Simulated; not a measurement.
Start from `BC1BOCO1` and change one atom or group to get `B1COCO1`.

PBE0-D4/def2-TZVP geometries, multiplicity 1.

```csv
property,`BC1BOCO1`
LUMO energy (PBE0/def2-TZVPP) / eV,-1.47
LUMO energy (PBE/def2-TZVPP) / eV,-2.46
HOMO–LUMO gap (PBE/def2-TZVPP) / eV,3.76
HOMO–LUMO gap (PBE0/def2-TZVPP) / eV,6.26
HOMO energy (B3LYP/def2-TZVPP) / eV,-7.50
size of the dipole moment (B3LYP/def2-TZVPP) / D,1.02
```

Q: Give the same properties after the change, and the shifts. (Estimate.)

A: the program gave:
```tsv
property	`B1COCO1`	shift
LUMO energy (PBE0/def2-TZVPP) / eV	-0.24	1.23
LUMO energy (PBE/def2-TZVPP) / eV	-1.25	1.21
HOMO–LUMO gap (PBE/def2-TZVPP) / eV	4.82	1.06
HOMO–LUMO gap (PBE0/def2-TZVPP) / eV	7.40	1.14
HOMO energy (B3LYP/def2-TZVPP) / eV	-7.41	0.09
size of the dipole moment (B3LYP/def2-TZVPP) / D	0.60	-0.42
```

With PBE0 the HOMO rises by 0.10 eV and the LUMO rises by 1.23 eV, so the gap widens by about 1.13 eV. PBE moves the HOMO by 0.15 eV and ωB97M-V by 0.08 eV. Dipoles are sizes alone; their direction can turn.

B3LYP here is the variant with VWN-RPA as its local correlation; programs differ in this.

Positive LUMOs are unbound, so they and the gaps depend on the basis.

Wall-clock times of runs on species here (10 to 12 atoms): PBE0-D4/def2-TZVPP single point (2 runs), 2.4 to 3.1 s each on 2 to 4 threads; PBE0-D4/def2-TZVP vibrational analysis, 2.1 min on 2 threads. They ran on Arm Neoverse V1 or Intel Xeon Platinum 8488C. The hosts were shared, so the times are rough. The program was a development build.
